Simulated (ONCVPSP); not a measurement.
## terbium: ONCV pseudisation with Wu-Cohen, scalar-relativistic reference atom.

ONCVPSP 4.0.1 was run on this input:

```
# ATOM AND REFERENCE CONFIGURATION
# atsym  z   nc   nv     iexc    psfile
  Tb 65.00    9    5  -118130      upf
#
#   n    l    f
    1    0    2.00
    2    0    2.00
    2    1    6.00
    3    0    2.00
    3    1    6.00
    3    2   10.00
    4    0    2.00
    4    1    6.00
    4    2   10.00
    4    3    9.00
    5    0    2.00
    5    1    6.00
    6    0    1.50
    6    1    0.50
#
# PSEUDOPOTENTIAL AND OPTIMIZATION
# lmax
    3
#
#   l,   rc,      ep,       ncon, nbas, qcut
    0    2.50    0.00    3    7    6.40
    1    2.90    0.00    4    8    4.60
    2    2.80    0.07    3    7    3.80
    3    0.80    0.00    4    9   25.00
#
# LOCAL POTENTIAL
# lloc, lpopt,  rc(5),   dvloc0
    4    5    0.70    6.00
#
# VANDERBILT-KLEINMAN-BYLANDER PROJECTORs
# l, nproj, debl
    0    2    3.00
    1    3    0.70
    2    3    1.20
    3    1    3.50
#
# MODEL CORE CHARGE
# icmod, fcfact, rcfact
    4    0.50    0.00
#
# LOG DERIVATIVE ANALYSIS
# epsh1, epsh2, depsh
   -3.00    5.00    0.02
#
# OUTPUT GRID
# rlmax, drl
    6.00    0.01
#
# TEST CONFIGURATIONS
# ncnf
    4
# nvcnf
#   n    l    f
    5
    4    3    9.00
    5    0    2.00
    5    1    6.00
    6    0    2.00
    6    1    0.00
#
    5
    4    3    9.00
    5    0    2.00
    5    1    6.00
    6    0    1.00
    6    1    0.00
#
    5
    4    3    9.00
    5    0    2.00
    5    1    6.00
    6    0    0.00
    6    1    0.00
#
    6
    4    3    8.00
    5    0    2.00
    5    1    6.00
    6    0    2.00
    6    1    0.00
    5    2    1.00
#
```

Command:

```bash
oncvpsp.x < Tb.dat > Tb.out
```

The program printed (shortened: citation, most of the input echo, consistency checks and plot data are left out):

```
ONCVPSP  (Optimized Norm-Conservinng Vanderbilt PSeudopotential)
scalar-relativistic version 4.0.1

LXC   Exchange
LXC     Wu & Cohen (GGA)
LXC   Correlation
LXC     Perdew, Burke & Ernzerhof (GGA)
LXC     [1] J. P. Perdew, K. Burke, and M. Ernzerhof,  Phys. Rev. Lett. 77, 3865 (1996)

sratom123: lschfb convergence ERROR n,l,iter=   4   3   4
```

The run stopped because the all-electron bound-state solver failed for one shell.

The run took about 0.05 s on one core of a shared server CPU.
